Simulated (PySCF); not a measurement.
Symmetry of computed structures. Method: PySCF 2.14.0, PBE0-D3(BJ)/def2-SVP geometry optimisation, gas phase. The symmetry is that of the one conformer found, every atom within 0.08 Å of its image; none is proved a minimum here. Atoms past krypton carry def2 core potentials.

`c1cc2[se]ccc2s1`: symmetry, top, dipole?

Cs; asymmetric top; symmetry number 1; 2 operations, which sort the 12 atoms into 12 sets; dipole 0.17 D, in the ab plane, which is the mirror; A, B, C = 3000, 907.7, 696.8 MHz.

What symmetry has `[O]=[W](=[O])([Cl])[Cl]` (WO2Cl2)?

C2v; asymmetric top; symmetry number 2; 4 operations, which sort the 5 atoms into 3 sets; dipole 1.81 D, along b, the twofold axis; A, B, C = 2734, 1602, 1317 MHz.

What symmetry has `[NH3+:1][BH2-:2][Cl:3]`?

Cs; near-prolate asymmetric top; symmetry number 1; 2 operations, which sort the 8 atoms into 6 sets; dipole 6.26 D, in the ab plane, which is the mirror; heavy atoms equivalent by symmetry: none.

`[O:1]=[CH:2][c:3]1[cH:4][cH:5][cH:6][n:7][cH:8]1` with O1–C2–C3–C4 -1° (3-pyridine carbaldehyde): symmetry, top, dipole?

Cs; asymmetric top; symmetry number 1; 2 operations, which sort the 13 atoms into 13 sets; dipole 1.54 D, in the ab plane, which is the mirror; A, B, C = 5436, 1588, 1229 MHz; heavy atoms equivalent by symmetry: none.

What symmetry has `[BH2:1][NH:2][BH:3][Br:4]` with B1–N2–B3–Br4 -179°?

Cs; near-prolate asymmetric top; symmetry number 1; 2 operations, which sort the 8 atoms into 8 sets; dipole 1.10 D, in the ab plane, which is the mirror.

Point group, rotor type and polarity of `[CH3:1][CH2:2][CH2:3][AlH2-:4][AsH3+:5]` with C1–C2–C3–Al4 -61°, C2–C3–Al4–As5 83°?

C1; asymmetric top; symmetry number 1; this conformer is chiral (no improper operation); dipole 3.59 D.

`[O:1]=[N:2][c:3]1[cH:4][cH:5][cH:6][cH:7][cH:8]1` with O1–N2–C3–C4 180° (nitrosobenzene): symmetry, top, dipole?

Cs; asymmetric top; symmetry number 1; 2 operations, which sort the 13 atoms into 13 sets; dipole 3.61 D, in the ab plane, which is the mirror; A, B, C = 5265, 1653, 1258 MHz; heavy atoms equivalent by symmetry: none.

Point group, rotor type and polarity of `[H]/[N:1]=[CH:2]/[C:3]1=[CH:4][O:5][GaH2-:6][O+:7]=[CH:8]1` with N1–C2–C3–C4 180°?

Cs; near-prolate asymmetric top; symmetry number 1; 2 operations, which sort the 14 atoms into 13 sets; dipole 2.83 D, in the ab plane, which is the mirror; heavy atoms equivalent by symmetry: none.

Timing: 8 timed runs behind this (PBE0-D3(BJ)/def2-SVP geometry optimisation; inputs of 5 to 17 atoms) took 5.1 s to 2.9 min of wall time each (median 42 s), on one thread of Arm Neoverse N1 or Arm Neoverse V2 (where recorded). Some hosts were shared with other jobs.
